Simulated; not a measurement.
Reactions of `COC(F)CCl`.

Program: an electronic-structure code. Geometries: PBE0-D4/def2-TZVP. ΔE: electronic, gas phase. CCSD(T)/CBS is the MP2 limit (def2-TZVPP, def2-QZVPP) plus CCSD(T) − MP2 in def2-TZVPP, frozen cores. This one scheme is used for every species. DFT in def2-TZVPP. For Ge outer-core shells are correlated without core-valence functions, which leaves a few kJ/mol of doubt a bond. Scalar relativity is left out up to krypton. One conformer a species, not always the lowest.

| reaction | HF/CBS(def2) (kJ/mol) | PBE-D4 (kJ/mol) |
| --- | --- | --- |
| `COC(F)CCl` + `COC(OC)OC` → `COC(CCl)(OC)OC` + `COCF` | 27 | 15 |
| `COC(F)CCl` + H₂ → `CCl` + `COCF` | -63 | -38 |
| `COC(F)CCl` + H–F → `COC(F)F` + `CCl` | -17 | 4 |
| `COC(F)CCl` + GeH₄ → `F[CH]([GeH3])CCl` + CH₃OH | 26 | 8 |

Task: Give the CCSD(T)/CBS values in the same order. (Estimate.)

Result: the program gave: 11, -38, 16, 5 kJ/mol.

Largest T1 diagnostic: 0.012, for GeH₄.

Wall times of runs on species here: CCSD(T)/def2-QZVPP single point (5 runs), 0.15 to 87 s each. They ran on 2 threads (processor not recorded). Development build of the program.
